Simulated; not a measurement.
Ligand exchange: C4H10S + GaH(SH)2 → C3H8S2 + GaH(CH3)(SH)

Species: C4H10S (1-butanethiol) `CCCCS`, singlet; GaH(SH)2, singlet; C3H8S2 (1,3-propanedithiol) `SCCCS`, singlet; GaH(CH3)(SH), singlet. The partners trade CH3 for SH: C–CH3 and Ga–SH bonds give way to C–SH and Ga–CH3.

Shapes, held fixed at every level: PBE0-D4/def2-TZVP. Flexible molecules stand in one conformer, not always the lowest. Programs: an electronic-structure code. The zero-point and thermal change to 298 K, harmonic and unscaled (PBE0-D4/def2-TZVP), is -5.3 kJ/mol.

| level | kind | ΔH(298 K) (kJ/mol) | less CCSD(T)/def2-TZVPP |
| --- | --- | --- | --- |
| HF/def2-TZVPP | Hartree–Fock | +117.1 | +13.6 |
| SPW92/def2-TZVPP | LDA | +100.1 | -3.4 |
| B3LYP-D4/def2-TZVPP | global hybrid | +102.8 | -0.7 |
| wB97X-V/def2-TZVPP | range-separated hybrid | +102.2 | -1.3 |
| MP2/def2-TZVPP | perturbation theory | +102.6 | -0.9 |
| CCSD/def2-SVP | coupled cluster or CI | +117.2 | +13.7 |
| CCSD(T)/def2-TZVPP | coupled cluster or CI | +103.5 | 0.0 |

The highest level, CCSD(T)/def2-TZVPP, gives ΔH(298 K) = +103.5 kJ/mol; the levels span +100.1 to +117.2. The column of differences is taken from that level and isn't an error. No measured value is set beside it here. Relativity is left out for Ga. Outer-core shells of Ga are correlated, in sets that cover them unevenly.

Time and hardware: 24 timed runs behind this (inputs of 6 to 15 atoms) needed 1 s to 18 min of wall time each (median 7.3 s), on 2 to 4 threads of Arm Neoverse V1 or Intel Xeon 6975P-C (where recorded), plus one NVIDIA H100 GPU for one of the runs. Some hosts and some GPUs were shared with other jobs. The program was a development build.
